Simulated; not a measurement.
**What each rung costs, and what it gives**

Saddle point of C2H10F2Si, singlet (C₂H₈Si (C[SiH2]C) + HF + HF → C₂H₇FSi (C[SiH](C)F) + HF + H₂; bonds formed: Si1–F7, H2–H8, H6–F9; bonds broken: Si1–H2, H6–F7, H8–F9), PBE0-D4/def2-TZVP structure:

Si1  (-0.349, 0.312, -0.344)
H2  (-0.128, 0.458, 1.334)
C3  (-1.761, -0.807, 0.220)
C4  (0.941, -0.796, -1.095)
H5  (-1.061, 1.305, -1.182)
H6  (1.524, 1.740, 0.712)
F7  (0.970, 1.794, -0.274)
H8  (0.680, 0.795, 1.617)
F9  (1.755, 1.417, 1.779)
H10  (-2.517, -0.253, 0.784)
H11  (-2.251, -1.217, -0.670)
H12  (-1.416, -1.640, 0.838)
H13  (0.457, -1.608, -1.642)
H14  (1.604, -0.251, -1.767)
H15  (1.553, -1.248, -0.309)
(Å)

Barriers are electronic and count from the start structure reached by relaxing down the imaginary mode.

Computed with an electronic-structure code (basis: as named in each row); correlated methods freeze the cores. B3LYP uses VWN-RPA correlation. Extrapolation: Hartree–Fock as exp(−7.88 √X), correlation as X^−2.97.

Times are rough, for one single point on 8 threads of a shared host (Arm Neoverse N1).

The estimate by CCSD(T) at an estimated basis limit (MP2 extrapolated from triple and quadruple zeta, plus CCSD(T) − MP2 in triple zeta) is 1.535 eV.

| method | basis | time (s) | barrier (eV) | method less estimate |
| --- | --- | --- | --- | --- |
| HF | STO-3G | under 1 | 2.798 | 1.263 |
| PBE-D4 | STO-3G | under 1 | -0.462 | -1.997 |
| SPW92 | def2-SVP | under 1 | 0.387 | -1.148 |
| B3LYP-D4 | 6-31G | under 1 | 1.127 | -0.408 |
| PBE-D4 | def2-SVP | 1 | 0.857 | -0.678 |
| PBE0-D4 | def2-SVP | 1 | 1.158 | -0.377 |
| SPW92 | def2-TZVPP | 2 | 0.606 | -0.929 |
| PBE-D4 | def2-TZVPP | 2 | 1.073 | -0.461 |
| BLYP-D4 | def2-TZVPP | 2 | 1.198 | -0.337 |
| B3LYP-D4 | def2-TZVPP | 3 | 1.371 | -0.164 |
| BHLYP-D4 | def2-TZVPP | 3 | 1.626 | 0.091 |
| PBE0-D4 | def2-TZVPP | 4 | 1.318 | -0.217 |
| CAM-B3LYP-D4 | def2-TZVPP | 4 | 1.357 | -0.178 |
| wB97M-V | def2-SVP | 4 | 1.181 | -0.354 |
| r2SCAN-D4 | def2-TZVPP | 5 | 1.130 | -0.404 |
| r2SCAN0-D4 | def2-TZVPP | 6 | 1.332 | -0.203 |
| B2PLYP | def2-TZVPP | 7 | 1.461 | -0.074 |
| PBE-QIDH | def2-TZVPP | 8 | 1.471 | -0.064 |
| RPA on PBE | def2-TZVPP | 8 | 1.488 | -0.047 |
| wB97X-V | def2-TZVPP | 9 | 1.409 | -0.126 |
| wB97M-V | def2-TZVPP | 10 | 1.365 | -0.170 |
| B97M-V | def2-TZVPP | 10 | 1.379 | -0.156 |
| CCSD(T) | def2-SVP | 11 | 1.605 | 0.070 |
| MP2 | def2-QZVPP | 32 | 1.465 | -0.070 |
| CCSD(T) | def2-TZVPP | 410 | 1.541 | 0.006 |

All methods are single points on the PBE0-D4 structures; a negative value means that the method puts the saddle structure below the start.

No T1 diagnostic of these runs exceeds 0.012.
